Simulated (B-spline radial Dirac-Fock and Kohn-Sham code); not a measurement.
# Fr⁷⁺: non-radiative channels of the M3 vacancy

System: francium as Fr⁷⁺, configuration 1s2 2s2 2p6 3s2 3p6 3d10 4s2 4p6 4d10 4f14 5s2 5p6 5d10 6s2.

Model: a relativistic independent-particle model: LDA orbitals of the hole state, radiative multipoles to third order, Auger rates from the Coulomb interaction with a continuum orbital, Dirac-Fock energies. Program: a radial atomic solver. Kinetic energies are configuration averages from the vacuum level; the two-hole energies are estimated from single-hole states.

| transition | kinetic energy (eV) | width (meV) | share (%) |
| --- | --- | --- | --- |
| M3-M4N6 | 133.8 | 208 | 2.1 |
| M3-M4N7 | 139.9 | 301 | 3.1 |
| M3-M5N6 | 267.1 | 2560 | 26.4 |
| M3-M5N7 | 276.4 | 3120 | 32.2 |
| M3-M5O1 | 308.2 | 265 | 2.7 |
| M3-M5O2 | 365.6 | 269 | 2.8 |
| M3-M5O3 | 403.4 | 307 | 3.2 |
| M3-N3N5 | 2120.3 | 240 | 2.5 |
| M3-N3N7 | 2438.7 | 201 | 2.1 |
| M3-N6N7 | 3019.8 | 201 | 2.1 |

Coster-Kronig rates are the weakest part of this model and often come out 1.5 to 2.5 times too large. The listed channels hold 79 % of the non-radiative rate. Summed by principal shells, of 9.69 eV in all: MMN 63.9 %, MNN 17.8 %, MMO 13.7 %, MNO 3.6 %, MMP 0.7 %, MOO 0.2 %.

Values without a named source are computed, but for edge energies of neutral atoms, which are taken from tables.
